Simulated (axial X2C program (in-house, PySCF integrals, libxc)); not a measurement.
## What spin–orbit coupling does to LvS²⁺

Computed with an in-house all-electron X2C program for linear molecules (integrals from PySCF). Spin-free means the one-electron spin-free X2C Hamiltonian; two-component (2c) means X2C with spin–orbit coupling and atomic mean-field two-electron Coulomb and Gaunt terms, so the difference of the two also holds small scalar two-electron terms. Basis: Lv dyall-v2z [12s14p10d6f], S dyall-v2z [6s7p1d] (cores contracted in-house); Gaussian nuclei, density fitting, unrestricted open shells. Masses: Lv 293 u (mass number), S 31.972 u.

Spin-free state: M_S = 2, Λ = 0 (beyond evenly filled blocks: 2 × π+α, 2 × π-α); fragments Lv+ + S+.

| level | Re (Å) | ωe (cm⁻¹) | μ (D) |
| --- | --- | --- | --- |
| PBE | 2.931 | 204.3 | 5.63 |

Dipoles are positive if S is the positive end and refer to the centre of mass.

Two-component determinant lowest at the distance of the search:

Ω = 1 (⟨Sz⟩ = 1.03, ⟨Lz⟩ = -0.03 at PBE); fragments Lv+ + S+.

```tsv
level	Re (Å)	ωe (cm⁻¹)	μ (D)
PBE	3.185	142.5	3.23
```

**Question.** From the two tables, how do the constants change at the PBE level (2c against spin-free)?

**Answer.** At the PBE level Re goes up by 0.254 Å and ωe falls by 61.8 cm⁻¹. The two determinants differ in configuration, so these shifts compare two states and are not the spin–orbit effect on one state.

The state is one determinant whose occupation by symmetry is held fixed; it was picked as the lowest of a PBE0 search that is not exhaustive. Density functionals use the spin component along the axis (collinear). Without a current term, density functionals place determinants with orbital angular momentum somewhat too high. With several unpaired electrons one determinant need not be a pure state. Open-shell Ω = 0 determinants with evenly filled partner blocks cannot be reached by this program, so the Ω shown need not be the lowest component. At some level and bond length an empty orbital lies below a filled one.

Timing: two timed runs behind this (inputs of 2 atoms) took 4.1 s of wall time each, on one thread of Arm Neoverse N1. The hosts were shared with other jobs, which can slow a run.
